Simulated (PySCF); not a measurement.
Someone meant to run PySCF with HF/def2-SV(P) on dimethyl telluride (C$_{2}$H$_{6}$Te), singlet, geometry from GFN2-xTB (core potentials on Te).

Here is a job for PySCF.
```python
from pyscf import gto, scf

mol = gto.Mole()
mol.atom = '''
C     1.51403960   -0.61814695    0.97361016
Te    0.01637111    0.19648656   -0.35400888
C    -1.60205503   -0.43829160    0.92933228
H     1.38011691   -1.68745138    1.07645886
H     2.48866467   -0.41855255    0.54994310
Hh     1.44343271   -0.14926988    1.94678120
H    -1.59498997   -1.51573359    1.03418433
H    -2.53486000   -0.12860379    0.47856174
H    -1.50556944    0.02094119    1.90487761
'''
mol.basis = 'def2-sv(p)'
mol.ecp = {'Te': 'def2-sv(p)'}
mol.verbose = 4
mol.build()

mf = scf.RHF(mol)
mf.kernel()
mf.analyze()
```

Output, abridged:

```
Traceback (most recent call last):
  File "input.py", line 18, in <module>
  File "site-packages/pyscf/gto/mole.py", line 2558, in build
  File "site-packages/pyscf/gto/mole.py", line 394, in format_atom
  File "site-packages/pyscf/gto/mole.py", line 394, in <listcomp>
  File "site-packages/pyscf/gto/mole.py", line 373, in str2atm
  File "site-packages/pyscf/data/elements.py", line 1218, in _atom_symbol
RuntimeError: Unsupported atom symbol HH
```

What went wrong, and how is it mended?

The element symbol of atom 6 was typed as Hh. The program stops before any SCF cycle: `RuntimeError: Unsupported atom symbol HH`. Mend: type H.
```diff
-Hh     1.44343271   -0.14926988    1.94678120
+    H     1.44343271   -0.14926988    1.94678120
```
The mended run converges to -346.12904 Eh.
